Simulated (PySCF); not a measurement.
## A survey of ³³S NMR shifts

Level of theory: coordinates at the GFN2-xTB level, GIAO PBE0/pcSseg-1 shieldings, in PySCF 2.14 (rapidly exchanging positions averaged, single conformer, relativity neglected, isolated molecule).

Shieldings were converted by a linear fit to measured shifts: ³³S: δ = 158.28 − 0.937σ (rms 33.3 ppm, 20 shifts vs sulfate, solution or neat liquid). Occasional misses reach two or three times the rms, and more in compound classes unlike the fitted ones.

Question: Give the ³³S shifts of `CS[SiH2]OC(C)C`, `C[C@H]([SiH3])CS(=O)(=O)Cl`, `F[C@@H](C[SiH3])[Si@@H](F)S`.

Answer: 
```csv
compound,environment,δ (ppm)
CS[SiH2]OC(C)C,"sulfur bonded to C, Si",-515
C[C@H]([SiH3])CS(=O)(=O)Cl,sulfonyl sulfur,7
F[C@@H](C[SiH3])[Si@@H](F)S,"sulfur bonded to Si, H",-516
```

Question: Order these by ³³S shift, lowest first.
A. O=S1(=O)CC(CF)C1
B. C=Cc1nc(S[SiH3])n[nH]1
C. CCC[C@]1(F)SC1(F)F
D. C[Si](O)(O)S

Answer: D (-490 ppm, sulfur bonded to Si, H), B (-420 ppm, sulfur bonded to C, Si), C (-310 ppm, sulfide sulfur), A (-24 ppm, sulfone sulfur).

Cost: 7 timed runs behind this (PBE0/pcSseg-1 NMR shielding; inputs of 11 to 19 atoms) took 21 s to 1.7 min of wall time each (median 45 s), on one thread of various Arm Neoverse and Intel Xeon processors (where recorded). Some hosts were shared with other jobs, which can slow a run.
